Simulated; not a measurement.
Neutral einsteinium, configuration [Rn] 5f11 7s2. All-electron calculation, scalar-relativistic Kohn-Sham, PBE, spin-polarised, spherical densities, finite nucleus; open shells are filled with parallel spins first (spin-orbit coupling, left out, can overturn this in heavy ions); Fermi nuclear charge, rms radius 5.85 fm (estimated from 0.836 A^(1/3) + 0.57 fm). Program: a radial shooting solver on a logarithmic mesh with Libxc functionals.

Radial electron density D(r) = 4 pi r^2 rho(r):

r (bohr),D(r) (e/bohr),spin D(r)
0.001338,45.94,0.00000434
0.001571,54.75,0.00000505
0.001843,64.68,0.00000579
0.002163,75.67,0.00000652
0.002538,87.52,0.00000715
0.002979,99.88,0.00000757
0.003524,112.9,0.00000760
0.004135,124.5,0.00000702
0.004853,134.5,0.00000554
0.005695,142.0,0.00000275
0.006683,146.2,-0.00000185
0.007842,146.5,-0.00000894
0.009203,143.2,-0.0000195
0.0108,137.3,-0.0000351
0.01278,130.8,-0.0000601
0.01499,127.5,-0.0000977
0.01759,130.1,-0.000159
0.02065,140.6,-0.000259
0.02423,158.2,-0.000422
0.02843,178.6,-0.000660
0.03337,194.5,-0.000933
0.03916,198.8,-0.00101
0.04632,188.5,-0.0000317
0.05436,170.9,0.00392
0.06379,158.5,0.0151
0.07485,161.9,0.0414
0.08784,179.0,0.0950
0.1031,193.6,0.191
0.121,187.2,0.339
0.142,159.2,0.533
0.1679,130.0,0.738
0.1971,125.3,0.852
0.2313,138.9,0.793
0.2714,143.7,0.535
0.3185,122.1,0.185
0.3737,85.92,-0.0124
0.4386,59.23,0.202
0.5147,50.74,0.914
0.6088,49.81,1.97
0.7145,44.79,2.83
0.8384,35.28,3.20
0.9839,26.13,2.99
1.155,19.50,2.40
1.355,14.49,1.66
1.59,10.09,1.00
1.866,6.327,0.529
2.207,3.507,0.238
2.59,1.962,0.101
3.04,1.198,0.0387
3.567,0.8183,0.0109
4.186,0.5654,-0.00157
4.912,0.3517,-0.00571
5.765,0.1848,-0.00526
6.765,0.07977,-0.00329
8.003,0.02586,-0.00146
9.391,0.006700,-0.000491
11.02,0.001270,-0.000116
12.93,0.0001697,-0.0000188

D(r) has 4 maxima, at r = 0.00736, 0.0379, 0.107, 0.259 bohr, and minima at 0.0154, 0.0669, 0.186 bohr, inside which lie 1.82, 10.71, 30.16 electrons.

Cost: the calculation behind this needed 0.27 s of wall time on one thread (processor not recorded).
